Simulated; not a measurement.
Harmonic frequencies (cm⁻¹) at PBE0-D4/def2-TZVP from the program: 84, 94, 112, 184, 201, 246, 365, 466, 471, 571, 608, 785, 873, 877, 911, 2164, 2176, 2178.

**Question.** Which molecule is it?
A. `CO[Si](F)(Cl)Cl`
B. `F[Si](Cl)(Cl)[GeH3]`
C. `F[SiH](Cl)[GeH2][Cl]`
D. `N[SiH](O)Cl`

**Answer.** B.

Wall times of runs on species here: PBE0-D4/def2-TZVP vibrational analysis (4 runs), 1.7 to 4.3 min each. They ran on 2 to 4 threads of Arm Neoverse V2 (where recorded). Some shared hosts; development build.
